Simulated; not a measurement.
Relaxation of a periodic cell of 21 atoms, B9H2SN9 (surface hBN monolayer, adsorbate H2S), to a largest force component of 0.03 eV/Å in at most 60 steps.

Method: DFT PBE-D3(BJ), scalar-relativistic, plane waves, PAW. Settings: cutoff 420 eV, k mesh 2x2x1, gaussian smearing 0.05 eV, no spin polarisation.

```xyz
21
Lattice="7.5300 0.0000 0.0000 -3.7650 6.5212 0.0000 0.0000 0.0000 13.0000" Properties=species:S:1:pos:R:3:forces:R:3
B 0.000 0.000 1.000 -0.22 0.12 -0.03
N 1.255 0.725 1.000 0.16 0.14 0.33
B -1.255 2.174 1.000 0.36 -0.17 -0.35
N 0.000 2.898 1.000 -0.05 0.00 0.06
B -2.510 4.347 1.000 -0.07 0.14 0.05
N -1.255 5.072 1.000 0.00 -0.18 0.16
B 2.510 0.000 1.000 -0.54 0.17 -1.63
N 3.765 0.725 1.000 -4.69 1.99 -7.60
B 1.255 2.174 1.000 -0.15 -0.08 0.03
N 2.510 2.898 1.000 0.29 -0.40 0.29
B 0.000 4.347 1.000 0.29 -0.10 -0.21
N 1.255 5.072 1.000 0.22 -1.48 -1.35
B 5.020 0.000 1.000 1.41 -0.88 1.84
N 6.275 0.725 1.000 1.10 0.54 -1.10
B 3.765 2.174 1.000 -0.43 0.78 -1.60
N 5.020 2.898 1.000 -0.09 -0.04 0.13
B 2.510 4.347 1.000 -0.32 0.36 -0.05
N 3.765 5.072 1.000 0.16 -0.12 0.02
S 4.288 0.335 2.760 2.47 -1.71 8.82
H 5.304 1.182 2.960 0.40 0.24 1.59
H 3.367 1.286 2.960 -0.29 0.68 0.60
```

**Question.** Where does it end, and by what steps?

**Answer.** It converged. The force dipped under the threshold on the way, but the program's further checks kept it going. Limits of this set-up: slab without dipole correction. After 23 steps the energy has fallen by 5.962 eV; S19 moved furthest, 1.83 Å. The start is strongly strained (largest force component 9 eV/Å), so its close contacts needn't be bonds. Parted: N8–S19, B13–S19.

```csv
step,energy less start (eV),largest force component (eV/Å),accepted
0,0.0000,8.820,yes
1,-2.3856,6.619,yes
2,-4.0386,3.536,yes
3,-4.6891,2.141,yes
4,-5.1798,1.655,yes
5,-5.5497,0.899,yes
6,-5.7673,0.604,yes
7,-5.8794,0.533,yes
8,-5.9354,0.226,yes
9,-5.9495,0.174,yes
10,-5.9551,0.094,yes
11,-5.9572,0.011,yes
12,-5.9572,0.011,yes
13,-5.9525,0.544,no
14,-5.9580,0.087,yes
15,-5.9586,0.208,yes
16,-5.9597,0.072,yes
17,-5.9602,0.058,yes
18,-5.9610,0.026,yes
19,-5.9610,0.150,no
20,-5.9614,0.017,yes
21,-5.9616,0.044,yes
22,-5.9616,0.030,yes
23,-5.9617,0.009,yes
```

```xyz
21
Lattice="7.5300 0.0000 0.0000 -3.7650 6.5212 0.0000 0.0000 0.0000 13.0000" Properties=species:S:1:pos:R:3
B -0.098 0.050 0.840
N 1.156 0.775 0.844
B -1.354 2.226 0.839
N -0.099 2.949 0.841
B -2.609 4.398 0.842
N -1.354 5.123 0.841
B 2.410 0.050 0.839
N 3.666 0.775 0.842
B 1.156 2.225 0.842
N 2.411 2.949 0.841
B -0.099 4.398 0.838
N 1.156 5.123 0.829
B 4.921 0.049 0.833
N 6.176 0.775 0.842
B 3.666 2.226 0.839
N 4.921 2.949 0.839
B 2.410 4.398 0.839
N 3.666 5.123 0.841
S 4.918 0.496 4.474
H 5.879 0.708 3.546
H 3.949 0.688 3.551
```

Run time: 2.4 min on 1 thread of Arm Neoverse V2, with other jobs on the host, peak memory 0.73 GiB.
